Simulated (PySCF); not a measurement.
Positional isomers: silole formyl+trifluoromethyl. All species are isolated molecules in the gas phase. One relaxed conformer stands for each flexible species; it need not be the lowest. Strings in code marks are SMILES.

The S1 excitation (TDA) from two functionals at the same geometries (B3LYP-D3(BJ)/def2-SVP), both in PySCF: PBE-D3(BJ)/def2-TZVP and B3LYP-D3(BJ)/def2-TZVP. B3LYP has the VWN-RPA correlation part, as in Gaussian. Excitations are Tamm–Dancoff values on a coarser integration grid. The basis has no diffuse functions, so Rydberg states are missing or too high.

```csv
species,PBE-D3(BJ)/def2-TZVP (eV),B3LYP-D3(BJ)/def2-TZVP (eV)
`O=CC1=C(C(F)(F)F)C=C[SiH2]1` (O–C–C–Si torsion 0°),2.35,3.05
`O=CC1=C(C(F)(F)F)[SiH2]C=C1` (O–C–C–C torsion 180°),2.48,3.10
`O=CC1=CC(C(F)(F)F)=C[SiH2]1` (O–C–C–Si torsion 0°),2.35,3.14
`O=CC1=CC=C(C(F)(F)F)[SiH2]1` (O–C–C–Si torsion 180°),2.21,2.95
`O=CC1=CC=C[Si@@H]1C(F)(F)F` (O–C–C–Si torsion 1°),2.30,3.09
`C1(C(F)(F)F)[SiH2]C=C(C=1)C=O` (O–C–C–C torsion 180°),2.62,3.30
`O=CC1=C[SiH2]C=C1C(F)(F)F` (O–C–C–C torsion 0°),2.48,3.16
`O=CC1=C[Si@@H](C(F)(F)F)C=C1` (O–C–C–C torsion 180°),2.61,3.26
```

Over these rows, drawn at random from the members with no instability flagged (it was tested for open shells, ions and some series alone), PBE minus B3LYP-D3(BJ): mean -0.71 eV, from -0.79 eV to -0.62 eV.
